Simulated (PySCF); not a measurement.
## cis-Hf(NCMe)2F4 (CC#[N]->[Hf]([F])([F])([F])([F])<-[N]#CC, C4H6F4HfN2): shieldings with and without spin–orbit coupling

Bonds: Hf1-N2, Hf1-F8, Hf1-N9, Hf1-F15, Hf1-F16, Hf1-F17, N2-C3, C3-C4, N9-C10, C10-C11. C4 carries H5, H6, H7; C11 carries H12, H13, H14.

Level of theory for the GIAO shieldings: PBE0/pcSseg-1 (x2c-TZVPall-2c with s functions decontracted on Hf), gas phase, Gaussian nuclear model, PBE0-D3(BJ)/def2-SVP geometry (PySCF 2.14 with density-fitted X2C routines).

Equivalent atoms are averaged.

Isotropic shieldings, spin-free X2C:
```
               atoms  σ (ppm)
                 Hf1     5335
              F8/F15     75.3
             F16/F17     93.0
               N2/N9      4.1
              C3/C10     63.3
              C4/C11    182.9
H5/H6/H7/H12/H13/H14    29.18
```

Q: Give the shieldings of the two-component calculation and the changes.

A: 
| atoms | place against the nearest atom past Zn | spin change | σ, full (ppm) |
| --- | --- | --- | --- |
| Hf1 | itself | +3210 | 8545 |
| F8/F15 | bonded | -4.9 | 70.5 |
| F16/F17 | bonded | -3.9 | 89.1 |
| N2/N9 | bonded | -4.0 | 0.1 |
| C3/C10 | 2 bonds away | -0.3 | 63.0 |
| C4/C11 | 3 bonds away | +0.5 | 183.5 |
| H5/H6/H7/H12/H13/H14 | 4 bonds away | +0.03 | 29.21 |

Spin change: spin–orbit X2C less spin-free X2C; at a heavy nucleus it also holds the spin-dependent field terms, which shield all compounds of the element alike (a few ppm at F already). Among H and C the largest spin change is at C4/C11 (3 bonds away): shielded by 0.5 ppm, so its chemical shift falls against a spin-free estimate.

Q: How much does spin–orbit coupling lower the total energy, and what happens to the HOMO–LUMO gap?

A: With screened-nuclear spin–orbit coupling the energy falls by 267.2 eV, nearly all of it in the cores of the heavy atoms; the gap goes from 9.10 to 9.09 eV.

Of two timed runs behind this (inputs of 17 atoms), the shorter took 5.6 min of wall time and the longer 23 min, on one thread of Arm Neoverse V2. The hosts were shared, so the times are rough.
